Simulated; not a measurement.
A nudged elastic band was laid between two geometries of CH4B2O3S (11 atoms, charge 0, multiplicity 1).

Computed with RKS BLYP/def2-SVP.

| Quantity | Value |
| --- | --- |
| movable images | 7 |
| climbing image | yes |
| spring | 5.0 eV/Å² |
| optimiser | quadratic models (default) |
| start path | through a guess of the saddle point |
| force threshold | 0.03 eV/Å |
| iteration limit | 60 |
| end points | relaxed |

First end point:

```xyz
11
Properties=species:S:1:pos:R:3
O -1.842 -2.152 -0.077
B -0.939 -1.144 0.038
O 0.022 -0.905 -0.982
B 0.884 0.123 -0.728
C 0.703 0.851 0.691
O 0.623 2.261 0.666
S -0.837 -0.014 1.470
H -1.725 -2.657 -0.906
H 1.705 0.449 -1.559
H 1.545 0.612 1.376
H -0.075 2.518 0.031
```

Last end point:

```xyz
11
Properties=species:S:1:pos:R:3
O -1.732 -2.328 0.028
B -0.907 -1.243 -0.002
O 0.035 -0.913 -0.885
B 0.781 0.359 -0.637
C 0.164 0.965 0.709
O 0.522 2.090 1.306
S -1.096 0.037 1.438
H -1.567 -2.919 -0.734
H 1.995 0.191 -0.446
H 0.628 1.205 -1.531
H 1.243 2.499 0.773
```

(1) What changes between the two ends?

(2) Give the energies along the band, and the barrier.

(3) What is the geometry of the highest image?

The band took 28 iterations and of the order of 12 core-minutes.

Results:

(1) Bonds broken: C5–H10. Bonds formed: B4–H10.

(2) It converged. The highest image is number 3 of 0 to 8, 3.90 eV above the first end and 3.54 eV above the last; the last end lies 0.36 eV above the first. The profile has 2 maxima (images 3, 7) with wells between them (image 6): this band takes more than one step, which may be the mechanism or a detour left from its start path. Neighbouring images differ by up to 3.1 eV, so the band resolves the path poorly. A vibrational analysis at the climbing image gives one clearly imaginary mode, 1735i cm⁻¹: a first-order saddle point. The orbitals stay closed-shell, which can raise the energy where a bond breaks towards radicals; this wasn't checked here.

```json
{"image": "0", "path coordinate (Å)": "0.00", "energy (eV)": "0.00", "C5–H10 (Å)": "1.11", "B4–H10 (Å)": "2.26"}
{"image": "1", "path coordinate (Å)": "0.87", "energy (eV)": "0.21", "C5–H10 (Å)": "1.12", "B4–H10 (Å)": "1.99"}
{"image": "2", "path coordinate (Å)": "1.73", "energy (eV)": "1.36", "C5–H10 (Å)": "1.17", "B4–H10 (Å)": "1.46"}
{"image": "3", "path coordinate (Å)": "2.60", "energy (eV)": "3.90", "C5–H10 (Å)": "1.17", "B4–H10 (Å)": "1.27"}
{"image": "4", "path coordinate (Å)": "3.73", "energy (eV)": "0.80", "C5–H10 (Å)": "1.14", "B4–H10 (Å)": "1.63"}
{"image": "5", "path coordinate (Å)": "4.86", "energy (eV)": "0.66", "C5–H10 (Å)": "1.96", "B4–H10 (Å)": "1.26"}
{"image": "6", "path coordinate (Å)": "5.98", "energy (eV)": "0.56", "C5–H10 (Å)": "2.38", "B4–H10 (Å)": "1.23"}
{"image": "7", "path coordinate (Å)": "7.11", "energy (eV)": "0.81", "C5–H10 (Å)": "2.49", "B4–H10 (Å)": "1.23"}
{"image": "8", "path coordinate (Å)": "8.24", "energy (eV)": "0.36", "C5–H10 (Å)": "2.30", "B4–H10 (Å)": "1.24"}
```

(3) 
```xyz
11
Properties=species:S:1:pos:R:3:forces:R:3
O -1.927 -2.222 -0.158 0.00 0.00 0.00
B -1.017 -1.210 -0.053 0.00 -0.01 0.00
O 0.168 -1.150 -0.768 0.00 0.00 0.00
B 1.000 -0.059 -0.576 0.00 0.01 0.01
C 0.351 1.013 0.528 0.00 -0.01 -0.02
O 0.713 2.190 1.212 0.00 0.00 0.00
S -1.205 0.231 1.049 0.00 0.01 0.01
H -1.639 -2.905 -0.794 0.00 0.00 0.00
H 2.061 0.064 -1.159 0.00 0.00 0.00
H 1.351 1.053 -0.082 0.00 0.00 0.01
H 0.209 2.937 0.821 0.00 0.00 0.00
```

The run took 6.1 min on 2 threads of Intel(R) Xeon(R) 6975P-C (Granite Rapids), with other jobs on the host, peak memory 0.2 GiB.
